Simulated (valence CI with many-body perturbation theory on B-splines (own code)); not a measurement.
Results of a calculation; reference values are marked as such.
## Sensitivity of CI+MBPT for Pa LIII

Level of theory: configuration interaction combined with many-body perturbation theory (CI+MBPT): three valence electrons over a frozen Dirac-Fock core [Kr], radial functions for each j: 6 s, 6 p, 5 d, 5 f, 1 g, with the one-electron correlation potential Σ1, the two-electron term Σ2, the three-electron term Σ3, Breit, model QED; selected CI, second order for the rest, scaled by the run's own slope (own B-spline code, finite nucleus).

The last digits are not significant, and no measured levels were compared; by estimate large intervals hold to a few tenths of a per cent, small ones and those within an open d or f shell to about a per cent. The list stops below the first excitations out of the core. Only levels of the ground parity were solved; by the run's estimate the other parity begins above the list, which can be wrong where configurations are misplaced.

The reference run has the lowest level (4d3/2^3) J=3/2 and an ionisation energy of 3042.15 eV. Its largest variational space holds 2400 state functions.

Levels are named by their leading jj configuration (3d3/2^4 stands for four electrons in 3d with j = 3/2), which in mixed levels can hold well under half, so a name can repeat and another be missing. Letters in brackets count levels of one name in rising energy.

Changed runs:
A. size limit of the variational space 10000 → 1500; core polarisation of operators on → off; second order for the rest on → off
B. correlating orbitals by l 3 3 3 3 1 → 4 4 0 0 0; scale of Σ1 1 → 0; scale of Σ2 1 → 0; three-electron term on → off
C. natural orbitals for correlation on → off
D. box radius (bohr) 2.8175 → 0.63 (bad on purpose)

Excitation energies of the reference run in cm⁻¹, and shifts in cm⁻¹:

```tsv
Level	Reference	A	B	C
(4d3/2^2 4d5/2) J=5/2 [a]	411499	+4.4	-2941	-430
(4d3/2^2 4d5/2) J=3/2	434810	+1.3	-1960	-226
(4d3/2^2 4d5/2) J=9/2	456466	-3.3	+869	-206
(4d3/2^2 4d5/2) J=7/2	457288	+4.7	+248	-182
(4d3/2^2 4d5/2) J=1/2	458543	-3.9	-1016	-41
(4d3/2^2 4d5/2) J=5/2 [b]	558290	+13	+2440	+554
(4d3/2 4d5/2^2) J=7/2 [a]	860381	+0.1	-4782	-486
(4d3/2 4d5/2^2) J=9/2	883086	-3.4	-3222	-409
(4d3/2 4d5/2^2) J=3/2 [a]	900433	+0.6	-4288	-140
(4d3/2 4d5/2^2) J=1/2	913578	-3.8	-3691	-8.4
(4d3/2 4d5/2^2) J=5/2 [a]	915338	+6.9	-1534	-118
(4d3/2 4d5/2^2) J=11/2	923431	-3.5	-19	-198
Ionisation energy (eV)	3042.15	-0.00052	-5.21	-0.13
```

Run D: It gave no result. The program said: "need at least one array to concatenate".

Timing: 5 timed runs behind this (1 unconverged or failed) lasted 30 to 49 s of wall time each (median 42 s), on one thread of Arm Neoverse N1. The hosts were shared with other jobs.
